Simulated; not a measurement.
The gradient vanishes at this geometry of C4H7 (point group Cs).

```xyz
11

C     -0.6471     1.5775     0.1605
C     -0.0972     0.3864     0.0393
C      1.3975     0.1807     0.0151
C     -0.9361    -0.8707    -0.0857
H     -1.6483     1.9998     0.2051
H      1.9370     1.1301     0.1127
H      1.7075    -0.4875     0.8351
H      1.7041    -0.3045    -0.9259
H     -2.0110    -0.6528    -0.0644
H     -0.7029    -1.3920    -1.0284
H     -0.7036    -1.5669     0.7367
```
Charge 0, spin multiplicity 2.

Problem. Is this stationary point a minimum or a saddle point for PBE-D3(BJ)/def2-TZVP, unrestricted? Give the evidence from the Hessian.

Solution. Minimum. Vibrational wavenumbers (cm⁻¹): 164, 202, 350, 380, 416, 638, 778, 836, 926, 926, 1051, 1054, 1169, 1332, 1351, 1418, 1422, 1429, 1436, 1652, 2953, 2958, 3008, 3009, 3061, 3068, 3169. The finite-difference Hessian keeps the D3 coordination weights fixed. At this point <S²> = 0.76.
